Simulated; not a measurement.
Computed with an electronic-structure code on PBE0-D4/def2-TZVP structures; ΔE is electronic, products minus reactants. CCSD(T)/CBS is the MP2 limit (def2-TZVPP, def2-QZVPP) plus CCSD(T) − MP2 in def2-TZVPP, frozen cores. DFT in def2-TZVPP. B3LYP here is the variant with VWN-RPA as its local correlation; programs differ in this. def2 core potentials past Kr. For Sb outer-core shells are correlated without core-valence functions, which leaves a few kJ/mol of doubt a bond. Scalar relativity is left out up to krypton. One conformer a species, not always the lowest.

Consider the ligand exchange at the Si–N bond: `C[SiH2][NH][ZnH]` + `[SH][SbH2]` → `C[SiH2][S][SbH2]` + `[NH2][ZnH]`.

**Question.** Is it downhill or uphill in electronic energy at CCSD(T)/CBS, and by how much? (Estimate.)

**Answer.** Computed: Nearly level: ΔE = -0.8 kJ/mol.

**Question.** What do these levels give: PBE-D4, PBE0-D4, B3LYP-D4, ωB97X-V, B2PLYP, r2SCAN, HF/def2-TZVPP, MP2/def2-TZVPP, CCSD/def2-TZVPP, CCSD(T)/def2-TZVPP, MP2/def2-QZVPP, SCS-MP2/def2-QZVPP? (Best estimate.)

**Answer.** The calculation gave: PBE-D4 -8.3, PBE0-D4 -5.2, B3LYP-D4 1.9, ωB97X-V 1.7, B2PLYP 3.2, r2SCAN -0.3, HF/def2-TZVPP 14.0, MP2/def2-TZVPP -1.5, CCSD/def2-TZVPP 6.7, CCSD(T)/def2-TZVPP 4.2, MP2/def2-QZVPP -4.1, SCS-MP2/def2-QZVPP 0.7 kJ/mol.

Largest T1 diagnostic among the species: 0.016.

In def2-TZVPP, CCSD(T) changes the Hartree–Fock value by −9.8 kJ/mol (the triples alone add −2.4 kJ/mol) and MP2 by −15.5 kJ/mol.

Wall times of runs on species here (5 to 11 atoms): PBE-D4/def2-TZVPP single point (4 runs), 1.3 to 2.9 s each; B3LYP-D4/def2-TZVPP single point (4 runs), 1.8 to 6 s each; PBE0-D4/def2-TZVP relaxation (4 runs), 9 to 52 s each; CCSD(T)/def2-TZVPP single point (2 runs), 14 s to 2.4 min each. They ran on 2 to 4 threads of various Arm Neoverse and Intel Xeon processors (where recorded). Some hosts were shared, so the times are rough. The program was a development build.
